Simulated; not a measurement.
Results of a calculation; reference values are marked as such.
Q: These are the eigenvalues of the occupied orbitals of an atom or ion with whole-number occupations (eV). Level of theory: scalar-relativistic Kohn-Sham, PBE, spin-polarised, spherical densities, finite nucleus; Fermi nuclear charge, rms radius of each element as measured or else 0.836 A^(1/3) + 0.57 fm (a radial shooting solver on a logarithmic mesh with Libxc functionals).

| orbital | eigenvalue |
|---|---|
| 1s up | -109658.9 |
| 1s down | -109658.9 |
| 2s up | -22419.07 |
| 2s down | -22416.04 |
| 2p up | -19265.61 |
| 2p down | -19263.04 |
| 3s up | -7497.446 |
| 3s down | -7495.895 |
| 3p up | -6607.521 |
| 3p down | -6605.775 |
| 3d up | -5819.065 |
| 3d down | -5816.464 |
| 4s up | -3491.717 |
| 4s down | -3483.567 |
| 4p up | -3163.963 |
| 4p down | -3155.956 |
| 4d up | -2850.984 |

Which element is it, and in what charge state? The configuration may be excited. Open shells, if any, are filled with parallel spins first.

A: Z = 89, actinium, charge +51: Ac51+ in [Kr] 4d2. The list shows which subshells hold electrons but not how many an open one holds; the 1s level, -4029.9 hartree, gives Z - s = 89.8 by -(Z - s)^2/2, which with screening and relativity narrows Z to a few neighbours, and the depths of the outer levels then fix element, charge and occupations together.

Run time: the calculation behind this took 0.18 s of wall time on one thread (processor not recorded).
